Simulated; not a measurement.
Harmonic frequencies (cm⁻¹) at PBE0-D4/def2-TZVP from the program: 38, 84, 181, 439, 454, 495, 576, 597, 622, 706, 757, 872, 956, 1175, 2268, 2286, 2297, 3499.

Each molecule was computed in one conformer, which needn't be the lowest.

(1) Which molecule is it?
A. `N=[CH][AlH][F]`
B. `BC1=C(C)S1`
C. `C#CO[SiH2]Br`
D. `[SiH3]C=S`

Results:

(1) C.

Wall-clock times of runs on species here: PBE0-D4/def2-TZVP vibrational analysis (4 runs), 59 s to 3.8 min each. They ran on 2 to 4 threads of Arm Neoverse V1 or Intel Xeon at 2.5 GHz. Shared hosts; development build.
